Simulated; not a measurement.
**Four-centre ligand exchange**

Start structure (GeNH$_{7}$O, closed shell), relaxed at PBE0-D4/def2-TZVP:

```
10
angstrom
Ge -0.4790 -1.0620 -0.7412
N 0.9722 -0.0425 -0.1796
H -0.0683 -2.1765 -1.7283
H -1.0936 -1.6784 0.5181
H -1.4432 -0.0937 -1.4368
H 0.1052 1.1606 1.0709
O -0.4871 1.5962 1.7113
H 1.6428 -0.5774 0.3582
H 1.4719 0.3903 -0.9459
H -0.6209 2.4832 1.3732
```

The step: GeNH₅ ([NH2][GeH3]) + H₂O → GeH₄O ([OH][GeH3]) + NH₃; bonds formed: Ge1–O7, N2–H6; bonds broken: Ge1–N2, H6–O7. Program: an electronic-structure code. Basis: def2-TZVPP and def2-QZVPP. Cores are frozen in the correlated methods. Filled d shells of the heavier atoms are correlated. The def2 sets are not built for correlating such inner shells, so the correlated values are less sure here. Extrapolation: Hartree–Fock as exp(−7.88 √X), correlation as X^−2.97. Energies below are by CCSD(T) at an estimated basis limit (MP2 extrapolated from triple and quadruple zeta, plus CCSD(T) − MP2 in triple zeta).

What are the electronic barrier and the energy of the step, from the start structure to the end structure? (An estimate is asked for; the value comes from the calculation.)

The calculation gives: Barrier 28.67 kcal/mol; step energy -2.65 kcal/mol (downhill); reverse barrier, their difference, 31.32 kcal/mol. Barrier and step energy count from the start structure, the reverse barrier from the end structure.

The saddle point: One imaginary mode of 703i cm⁻¹.
```csv
pair,start (Å),saddle (Å),end (Å)
Ge1–O7,3.62,2.17,1.80
N2–H6,1.94,1.15,1.01
Ge1–N2,1.86,2.00,3.05
H6–O7,0.98,1.36,2.21
```

Zero-point energy (harmonic, PBE0-D4): ZPE is 46.16 kcal/mol at the start and 45.00 kcal/mol at the saddle, so the barrier goes from 28.67 to 27.51 kcal/mol.

The T1 diagnostic stays at or below 0.012.

The step is the kind of ligand exchange by which a precursor binds to a hydroxyl group, or is hydrolysed, in atomic layer deposition of oxides.

Labels in which every atom is bracketed show which atoms are joined, not bond orders.

For scale, one of the runs: CCSD(T)/def2-TZVPP, 208 basis functions, launched by `dft run in.yaml --threads 4 --pin off --events-out ev --progress --plain --max-ram 9574MiB`. Hardware: 4 CPU threads of an Arm Neoverse V1, shared host. Wall time 74 s; peak host memory 2.9 GiB.
